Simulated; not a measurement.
Numerical settings for the rutherfordium ion Rf2+, [Rn] 5f14 7s2. All-electron calculation, scalar-relativistic Kohn-Sham, PBEsol, spin-unpolarised, spherical densities, point nucleus. Program: a radial shooting solver on a logarithmic mesh with Libxc functionals. The defaults (mesh step 0.008 in ln r, mesh end at 40 bohr or more with all orbitals vanishing there, Anderson mixing 0.5 over 9 steps, residual threshold near 1e-9 with the energy settled to 1e-9 hartree or 1e-11 of itself, here a cap of 83 iterations) give E = -38515.274 hartree and 7s at -20.417 eV in 16 iterations. Run on one thread of a shared host, so times are rough (Arm Neoverse V1): 0.22 s of CPU time, 0.22 s wall, 16 iterations on 2626 mesh points. Changes against that run (0 stands for a change within the tolerance of the run):

| setting | iterations | converged | E (mhartree) | e(7s) (meV) | CPU (s) |
|---|---|---|---|---|---|
| mesh step in ln r 0.05 | 16 | yes | +0.813 | +0.00382 | 0.05 |
| mesh step in ln r 0.005 | 16 | yes | 0 | 0 | 0.34 |
| mesh step in ln r 0.003 | 16 | yes | 0 | 0 | 0.56 |
| mesh end (bohr) 400 | 16 | yes | 0 | 0 | 0.22 |
| mesh end (bohr) 12 | 16 | yes | 0 | +0.00517 | 0.21 |
| residual threshold 0.1 | 11 | yes | 0 | +0.189 | 0.18 |
| residual threshold 1e-05 | 12 | yes | 0 | +0.00555 | 0.19 |
| mixing 1.5 | 16 | yes | 0 | 0 | 0.22 |
| linear mixing, mixing 0.5 | 30 | yes | 0 | 0 | 0.35 |
| linear mixing, mixing 0.2 | 83 | no | 0 | 0 | 0.87 |
| mixing history 3 | 18 | yes | 0 | 0 | 0.24 |
| iteration cap 3 | 3 | no | -917 | -1.13e+03 | 0.06 |

No run marked as converged misses the energy by more than 1 mhartree. A mesh that ends early acts as a hard wall.
